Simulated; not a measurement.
A set of 12 reactions (ligand exchange), with CCSD(T)/CBS values in kJ/mol:

```csv
reaction,ΔE
`CBI` + H–F → `CBF` + HI,-65.4
`O[SiH2]CBS` + CH₃NH₂ → `CNBS` + `C[SiH2]O`,-105.2
`[F][Sn]([F])([F])[O][SiH3]` + NH₃ → `[NH2][Sn]([F])([F])[F]` + `O[SiH3]`,22.6
`[SiH3]C(Cl)Cl` + `[NH2][Al]([OH])[SH]` → `[NH2][Al]([SH])[O][SiH3]` + `ClCCl`,-121.2
`[SiH3][S][GaH][SiH3]` + `O[AsH2]` → `[SiH3]O[AsH2]` + `[SiH3][GaH][SH]`,-31.4
`BNC[CH2][AlH2]` + `O[SiH3]` → `[AlH2][O][SiH3]` + `BNCC`,-157.8
`[F][Nb](=[S])([Cl])[Cl]` + NH₃ → `[NH2][Nb](=[S])([Cl])[Cl]` + H–F,47.5
`[SiH3]O[SiH2][SiH3]` + `[NH2][SnH2][OH]` → `[OH][SnH2][NH][SiH3]` + `O[SiH2][SiH3]`,39.7
`P[SiH]1CS1` + `O[SiH2]O` → `O[SiH2]OP` + `C1[SiH2]S1`,42.9
`CC[Se]B(O)O` + NH₃ → `NB(O)O` + `CC[SeH]`,-28.6
`[F][Ge]([F])([SiH3])[Cl]` + `[SiH3]C[AsH2]` → `[SiH3]C[AsH][SiH3]` + `[F][GeH]([F])[Cl]`,-1.0
`[SiH3]C(Cl)Cl` + `FBN[SiH3]` → `FBN([SiH3])[SiH3]` + `ClCCl`,-55.6
```

Program: an electronic-structure code. Geometries: PBE0-D4/def2-TZVP. ΔE: electronic, gas phase. CCSD(T)/CBS adds triple-zeta CCSD(T) − MP2 to the extrapolated MP2 energy (def2 sets, frozen cores). This one scheme is used for every species. DFT in def2-TZVPP. B3LYP here is the variant with VWN-RPA as its local correlation; programs differ in this. Elements past krypton have def2 core potentials. For As, Ga, Ge, I, Nb, Se, Sn outer-core shells are correlated without core-valence functions, which leaves a few kJ/mol of doubt a bond. Scalar relativity is left out up to krypton. One conformer a species, not always the lowest. Close contacts that the SMILES don't draw, and that count in the energies: Al···N 2.27 Å in `BNC[CH2][AlH2]`.

**Question.** Give the mean, mean absolute and largest difference (level minus CCSD(T)/CBS, kJ/mol) for: PBE-D4, r2SCAN-D4, B3LYP-D4, ωB97X-V, ωB97M-V, B2PLYP, B3LYP, MP2/def2-TZVPP, HF/def2-QZVPP, MP2/def2-QZVPP, SCS-MP2/def2-QZVPP, HF/CBS(def2), MP2/CBS(def2), CCSD/CBS(def2). (Estimate.)

**Answer.** Computed: 
```csv
level,mean,mean absolute,largest
PBE-D4,5.6,8.5,14.5
r2SCAN-D4,1.3,4.5,18.9
B3LYP-D4,-2.1,6.3,-15.4
ωB97X-V,-1.0,4.8,16.9
ωB97M-V,-1.2,4.8,-15.5
B2PLYP,-3.9,6.9,-14.9
B3LYP,-4.8,10.7,-22.4
MP2/def2-TZVPP,-1.2,2.9,-7.0
HF/def2-QZVPP,-13.0,19.5,-36.0
MP2/def2-QZVPP,-0.4,2.8,7.2
SCS-MP2/def2-QZVPP,-3.2,3.8,-8.7
HF/CBS(def2),-13.1,19.7,-36.2
MP2/CBS(def2),0.5,3.3,10.4
CCSD/CBS(def2),-2.0,2.7,-5.1
```

The largest T1 diagnostic in the set is 0.023, for `[NH2][Nb](=[S])([Cl])[Cl]` (customary mark 0.02).

CCSD(T)/CBS is a level of theory with its own doubt, and the functionals carry their triple-zeta basis error, so these figures describe this set and don't rank the functionals.

Wall-clock times of runs on species here (2 to 14 atoms): PBE-D4/def2-TZVPP single point (42 runs), 0.2 to 4.4 s each on 2 to 8 threads, plus one NVIDIA H100 GPU for one of the runs; wB97X-V/def2-TZVPP single point (42 runs), 0.4 to 15 s each on 2 to 8 threads, plus one NVIDIA H100 GPU for one of the runs; CCSD(T)/def2-QZVPP single point (7 runs), 0.75 to 24 s each on 2 to 4 threads, plus one NVIDIA H100 GPU for 3 of the runs; PBE0-D4/def2-TZVP vibrational analysis (37 runs), 1.2 s to 3.5 min each on 2 to 8 threads. They ran on various AMD EPYC, Arm Neoverse and Intel Xeon processors (where recorded). Some hosts and some GPUs were shared with other jobs. The program was a development build.
